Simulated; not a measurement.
`CBO[SiH](N)F`. The species carries charge 0 and has multiplicity 1. The geometry is a stationary point of PBE0-D4/def2-TZVP. It is one conformer, not always the lowest.

```xyz
13

C     1.542    1.193    1.615
B     0.993   -0.019    0.804
O     0.031    0.159   -0.139
Si   -0.702   -0.873   -1.179
N    -2.313   -0.382   -1.281
F     0.104   -0.758   -2.552
H     2.626    1.274    1.473
H     1.080    2.145    1.350
H     1.406    1.019    2.689
H     1.405   -1.137    0.996
H    -0.604   -2.287   -0.775
H    -3.002   -0.926   -1.772
H    -2.565    0.592   -1.228
```

(1) What is the dipole moment at r2SCAN/def2-TZVPP? (Estimate.)

(2) And with PBE, B3LYP, ωB97M-V? (An estimate is asked.)

(3) Give the Mulliken charges with r2SCAN, B3LYP, ωB97M-V in def2-TZVPP. (An estimate is asked.)

Answers

(1) Computed: 1.83 D, with components (-1.75, 0.36, 0.37) D in this frame, pointing from negative to positive charge.

(2) Computed: PBE 1.86 D, B3LYP 1.81 D, ωB97M-V 1.81 D.

(3) The program gave:
| atom | r2SCAN | B3LYP | ωB97M-V |
| --- | --- | --- | --- |
| C1 | -0.23 | -0.30 | -0.34 |
| B2 | 0.23 | 0.16 | 0.12 |
| O3 | -0.35 | -0.32 | -0.33 |
| Si4 | 0.74 | 0.73 | 0.68 |
| N5 | -0.44 | -0.39 | -0.35 |
| F6 | -0.31 | -0.32 | -0.31 |
| H7 | 0.07 | 0.09 | 0.11 |
| H8 | 0.06 | 0.09 | 0.10 |
| H9 | 0.06 | 0.09 | 0.11 |
| H10 | -0.04 | -0.02 | 0.03 |
| H11 | -0.10 | -0.10 | -0.05 |
| H12 | 0.16 | 0.14 | 0.12 |
| H13 | 0.17 | 0.15 | 0.13 |

B3LYP here is the variant with VWN-RPA as its local correlation; programs differ in this.

Wall-clock times of runs on this molecule (13 atoms): PBE0-D4/def2-TZVPP single point, 2.2 s; wB97M-V/def2-TZVPP single point, 3.1 s; PBE0-D4/def2-TZVP relaxation, 32 s. They ran on one NVIDIA H100 GPU, with 2 threads of AMD EPYC 7R13. The hosts and some GPUs were shared, so the times are rough. The program was a development build.
